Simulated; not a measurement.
Results of a calculation; reference values are marked as such.
Pr51+, configuration [He] 2s2 2p3.75 3s0.25 (fractional occupations, a model configuration).

Level of theory: scalar-relativistic Kohn-Sham, PBE, spin-polarised, spherical densities, finite nucleus; open shells are filled with parallel spins first (spin-orbit coupling, left out, can overturn this in heavy ions); Fermi nuclear charge, rms radius 4.8919 fm (a radial shooting solver on a logarithmic mesh with Libxc functionals).

Energy parts (eV):
part                      energy
total                 -162640.01
kinetic                176406.75
electron-nucleus      -347899.70
Hartree                 11144.93
exchange-correlation    -2292.00

Orbitals (lengths in bohr, moments of r in powers of bohr; r(max) is where P^2 peaks):
\begin{tabular}{lrrrr}
orbital & occ. & eigenvalue (eV) & <r^2> & r(max) \\ \hline
1s up & 1 & -46190.51 & 0.0007864 & 0.01540 \\
1s down & 1 & -46161.21 & 0.0007854 & 0.01540 \\
2s up & 1 & -10626.27 & 0.01171 & 0.08562 \\
2s down & 1 & -10578.00 & 0.01175 & 0.08572 \\
2p up & 3 & -10006.54 & 0.009170 & 0.06850 \\
2p down & 0.75 & -9949.328 & 0.009217 & 0.06863 \\
3s up & 0.25 & -4464.052 & 0.06290 & 0.2248 \\
3s down & 0 & -4443.465 & 0.06298 & 0.2250 \\
\end{tabular}

The highest occupied level is 3s up at -4464.1 eV. The electron density at the nucleus is 4.275e+05 e/bohr^3 (large components only). Spin moment in Bohr magnetons: 2.5. The density falls to 0.001 e/bohr^3 at r = 0.56 bohr.

Run time: the run behind this took 0.08 s on one thread (processor not recorded).
